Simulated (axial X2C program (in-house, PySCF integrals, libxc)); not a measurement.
# Photoelectron levels of FrS⁻ by EOM-IP-CCSD

Calculated with an axial X2C code built on PySCF integrals: two-component X2C with atomic mean-field Coulomb and Gaunt terms, Gaussian nuclei, basis Fr dyall-acv3z, S dyall-av3z with contracted cores.

R = 3.152 Å (1.090 times 2.892 Å, the PBE0 minimum at charge -1 for the lowest determinant).

Vertical detachment energies of FrS⁻ to the states of FrS:

```json
{"Ω of FrS": "3/2", "vertical detachment energy (eV)": "0.817", "above lowest (cm⁻¹)": "0", "ionised spinor": "90% S pπ, 7% Fr dπ", "one-hole weight": "0.90"}
{"Ω of FrS": "1/2", "vertical detachment energy (eV)": "0.850", "above lowest (cm⁻¹)": "268", "ionised spinor": "79% S pσ, 11% Fr sσ", "one-hole weight": "0.89"}
{"Ω of FrS": "1/2", "vertical detachment energy (eV)": "0.867", "above lowest (cm⁻¹)": "402", "ionised spinor": "90% S pπ, 7% Fr dπ", "one-hole weight": "0.90"}
```

Problem. What is the splitting of the first π pair in the table, and is it regular or inverted?

Solution. E(3/2) − E(1/2) = 0 − 402 = -402 cm⁻¹ at EOM-IP-CCSD: inverted, Ω = 3/2 lower. Splittings at this level can be off by ten to twenty per cent.

This point took 14 s on 1 thread of Intel(R) Xeon(R) 6975P-C (Granite Rapids), with other jobs on the host.

Reference electrons by ω block (each with its −ω partner): 1/2: 31, 3/2: 15, 5/2: 5, 7/2: 1. 16 electrons of FrS⁻ correlated (inner shells frozen), 88 natural virtual spinors (a truncated set); levels can be off by some tenths of an eV. Roots sought by Ω: (1/2: 4, 3/2: 3, 5/2: 1); the list ends where they run out and leaves out roots under 60 % one-particle weight. The solver can skip a root, and states that need a further excitation, which the method places far too high, are missing though they may lie low or lowest. T1 of the reference 0.035 (Lee–Taylor). Number of frozen shells: Fr 5 s, 4 p, 3 d, 1 f; S 2 s, 1 p. Large amplitudes in the reference (orbital relaxation or multireference character) lower the reliability.
